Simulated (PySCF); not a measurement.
## Relativistic terms along the 12-electron series

Hartree-Fock calculated with PySCF 2.14 for the closed shells 1s1/2, 2s1/2, 2p1/2, 2p3/2, 3s1/2, each ion in its own even-tempered s, p basis with a Gaussian nucleus. DC is four-component Dirac-Coulomb; Gaunt and Breit enter at first order (for levels, after relaxing the spinors in their mean field); X2C-1e keeps the bare 1/r₁₂; QED is absent.

Interval 3p3/2 − 3p1/2 (empty levels) in eV:

| ion | bare X2C-1e | screened X2C-1e | DC | DC+Breit | bare/DC+Breit | screened/DC+Breit |
| --- | --- | --- | --- | --- | --- | --- |
| Ca⁸⁺ | 0.6329 | 0.5693 | 0.5603 | 0.5399 | 1.172 | 1.054 |
| Zn¹⁸⁺ | 5.498 | 5.126 | 5.086 | 4.966 | 1.107 | 1.032 |
| Nb²⁹⁺ | 24.56 | 23.33 | 23.23 | 22.82 | 1.076 | 1.022 |
| Sb³⁹⁺ | 67.56 | 64.80 | 64.66 | 63.73 | 1.060 | 1.017 |
| Ta⁶¹⁺ | 356.7 | 345.9 | 346.2 | 342.5 | 1.041 | 1.010 |
| At⁷³⁺ | 739.0 | 718.8 | 720.6 | 713.5 | 1.036 | 1.008 |
| Es⁸⁷⁺ | 1593 | 1553 | 1560 | 1545 | 1.031 | 1.005 |
| Mt⁹⁷⁺ | 2678 | 2612 | 2628 | 2604 | 1.028 | 1.003 |

Q: Estimate the missing row, Eu⁵¹⁺.

A: The calculation gives bare X2C-1e 179.2; screened X2C-1e 173.1; DC 173.0; DC+Breit 171.0; bare/DC+Breit 1.048; screened/DC+Breit 1.013.

The bare one-electron operator overshoots most at low Z (ratio 1.17 for Ca⁸⁺, 1.03 for Mt⁹⁷⁺), because the two-electron spin-orbit terms, set mainly by the inner electrons, fall against the nuclear term as σ/Z; here (ratio − 1) × Z is 3.4 for the first ion and 3.1 for the last. From Z = 30 to 109 the DC+Breit interval grows as Z to the power 4.85.

Time and hardware: 9 timed runs behind this took 52 s to 2.2 min of wall time each (median 76 s), on one thread of various AMD EPYC, Arm Neoverse and Intel Xeon processors. The hosts were shared, so the times are rough.
